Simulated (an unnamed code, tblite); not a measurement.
# Ligand exchange: C3H6FI + HOI → C3H7FO + I2

Species: C3H6FI `CC(I)CF`, singlet; HOI (hypoiodous acid) `OI`, singlet; C3H7FO `CC(O)CF`, singlet; I2 (iodine), singlet. The partners trade I for OH: C–I and I–OH bonds give way to C–OH and I–I.

Shapes, held fixed at every level: PBE0-D4/def2-TZVP. Flexible molecules stand in one conformer, not always the lowest. Programs: unnamed code, tblite 0.8.0. Electronic energies: no zero-point or thermal term.

| level | kind | ΔE (kJ/mol) | less CCSD(T)/def2-TZVPP | core time (sum over the molecules) |
| --- | --- | --- | --- | --- |
| GFN2-xTB | semi-empirical | -171.1 | -58.0 | – |
| HF/def2-TZVPP | Hartree–Fock | -155.8 | -42.7 | – |
| r2SCAN-D4/def2-TZVPP | meta-GGA | -123.1 | -10.0 | 34 s |
| B3LYP-D4/def2-TZVPP | global hybrid | -123.1 | -10.0 | 36 s |
| wB97M-V/def2-TZVPP | range-separated hybrid | -125.2 | -12.1 | 82 s |
| B2PLYP/def2-TZVPP | double hybrid | -121.0 | -7.9 | 43 s |
| MP2/def2-TZVPP | perturbation theory | -109.3 | +3.8 | – |
| CCSD(T)/def2-TZVPP | coupled cluster or CI | -113.1 | 0.0 | 15 min |

The highest level, CCSD(T)/def2-TZVPP, gives ΔE = -113.1 kJ/mol; the levels span -171.1 to -109.3. GFN2-xTB strays far from the other rows. The column of differences is taken from that level and isn't an error. No measured value is set beside it here. For atoms past krypton def2 sets carry core potentials with scalar relativity. Outer-core shells of I are correlated in most correlated rows, in sets that cover them unevenly. Core time is wall time times threads, on shared x86 and Arm servers, and rough.

Run times: 38 timed runs behind this, on 1 to 4 threads of various AMD EPYC, Arm Neoverse and Intel Xeon processors. Of these: CCSD(T)/def2-TZVPP single point in the unnamed code (4 runs, 2 to 12 atoms), 1.9 s to 5.7 min each on 4 threads. The times give a sense of scale, and aren't a controlled comparison. The hosts were shared, so the times are rough. The unnamed code was a development build.
